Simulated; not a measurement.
Reactions of CH₉BSiSn (`[BH2][SnH]([CH3])[SiH3]`).

Computed with an electronic-structure code on PBE0-D4/def2-TZVP structures; ΔE is electronic, products minus reactants. CCSD(T)/CBS is the MP2 limit (def2-TZVPP, def2-QZVPP) plus CCSD(T) − MP2 in def2-TZVPP, frozen cores. This one scheme is used for every species. DFT in def2-TZVPP. No spin–orbit coupling; open shells (•) take unrestricted orbitals. Elements past krypton have def2 core potentials. For Sn outer-core shells are correlated without core-valence functions, which leaves a few kJ/mol of doubt a bond. Each species was taken in one conformer, which may not be the lowest. Close contacts that the SMILES don't draw, and that count in the energies: O···B 1.67 Å in `BC(O)CC`.

```tsv
reaction	CCSD(T)/CBS(def2) (kJ/mol)
`[BH2][SnH]([CH3])[SiH3]` + `[AlH3]` → `[CH3][SnH]([AlH2])[SiH3]` + BH₃	-53
`[BH2][SnH]([CH3])[SiH3]` + `[OH][Al]([Cl])[Cl]` → `B[O][Al]([Cl])[Cl]` + `[CH3][SnH2][SiH3]`	-144
`[BH2][SnH]([CH3])[SiH3]` → `[BH2][SnH2][SiH3]` + `[CH2]` (triplet)	?
`[BH2][SnH]([CH3])[SiH3]` + HCl → `[CH3][SnH]([SiH3])[Cl]` + BH₃	-107
`[BH2][SnH]([CH3])[SiH3]` + `NC(F)S` → `BNC(F)S` + `[CH3][SnH2][SiH3]`	-146
`[BH2][SnH]([CH3])[SiH3]` → `[BH2]`• + `[CH3][SnH][SiH3]`•	?
`[BH2][SnH]([CH3])[SiH3]` + `[AlH2][SH]` → `[AlH2][S][SiH3]` + `[BH2][SnH2][CH3]`	-26
`[BH2][SnH]([CH3])[SiH3]` + `CCCO` → `BC(O)CC` + `[CH3][SnH2][SiH3]`	-16
`[BH2][SnH]([CH3])[SiH3]` + `[SiH3]N[SiH2]S` → `C[SiH](S)N[SiH3]` + `[BH2][SnH2][SiH3]`	-23
`[BH2][SnH]([CH3])[SiH3]` → `[BH2][SnH2][CH3]` + `[SiH2]`	?
```

**Question.** Fill in the missing values. (Best estimate.)

**Answer.** The calculation gave: `[BH2][SnH]([CH3])[SiH3]` → `[BH2][SnH2][SiH3]` + `[CH2]` (triplet): +462.2 kJ/mol; `[BH2][SnH]([CH3])[SiH3]` → `[BH2]`• + `[CH3][SnH][SiH3]`•: +319.3 kJ/mol; `[BH2][SnH]([CH3])[SiH3]` → `[BH2][SnH2][CH3]` + `[SiH2]`: +270.9 kJ/mol.

Largest T1 diagnostic: 0.014, for `[SiH2]`.

Wall times of runs on species here (2 to 14 atoms): PBE0-D4/def2-TZVPP single point (23 runs), 0.2 to 6.5 s each on 2 to 4 threads, plus one NVIDIA H100 GPU for one of the runs; CCSD(T)/def2-TZVPP single point (23 runs), 0.25 s to 6 min each on 2 to 4 threads, plus one NVIDIA H100 GPU for one of the runs. They ran on various AMD EPYC, Arm Neoverse and Intel Xeon processors (where recorded). Some hosts and some GPUs were shared, and the program was a development build.
